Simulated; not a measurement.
Results of a calculation; reference values are marked as such.
Neutral tennessine, configuration [Rn] 5f14 6d10 7s2 7p5 (a chosen configuration; the ground configuration is not known). Level of theory: scalar-relativistic Kohn-Sham, RPBE, spin-polarised, spherical densities, point nucleus; open shells are filled with parallel spins first (spin-orbit coupling, left out, can overturn this in heavy ions) (a radial shooting solver on a logarithmic mesh with Libxc functionals).

Radial electron density D(r) = 4 pi r^2 rho(r):

```
   r/bohr * D(r) (the largest magnitude, 249, reaches the edge; | marks zero)
 0.002458 |                                     *
 0.002885 |                                       *
 0.003386 |                                         *
 0.003973 |                                          *
 0.004662 |                                          *
 0.005428 |                                         *
  0.00637 |                                       *
 0.007475 |                                     *
 0.008772 |                                   *
  0.01029 |                                 *
  0.01208 |                                 *
  0.01418 |                                    *
   0.0165 |                                        *
  0.01937 |                                             *
  0.02273 |                                                   *
  0.02667 |                                                      *
   0.0313 |                                                      *
  0.03673 |                                                  *
  0.04276 |                                             *
  0.05018 |                                          *
  0.05888 |                                            *
   0.0691 |                                                  *
  0.08109 |                                                      *
  0.09516 |                                                    *
   0.1108 |                                              *
     0.13 |                                       *
   0.1526 |                                      *
    0.179 |                                         *
   0.2101 |                                          *
   0.2465 |                                   *
    0.287 |                         *
   0.3368 |                  *
   0.3953 |                  *
   0.4638 |                  *
   0.5443 |                *
   0.6388 |            *
   0.7496 |        *
   0.8727 |      *
    1.024 |     *
    1.202 |   *
     1.41 |  *
    1.655 | *
    1.942 |*
    2.261 |*
    2.653 |*
    3.114 *
    3.654 *
    4.288 *
    5.032 *
    5.858 *
    6.874 *
    8.067 *
    9.467 *
```

D(r) has 5 maxima, at r = 0.00430, 0.0284, 0.0851, 0.199, 0.453 bohr, and minima at 0.0111, 0.0510, 0.144, 0.374 bohr, inside which lie 1.76, 10.35, 30.26, 62.95 electrons.

The run behind this took 0.34 s of wall time on one thread (processor not recorded).
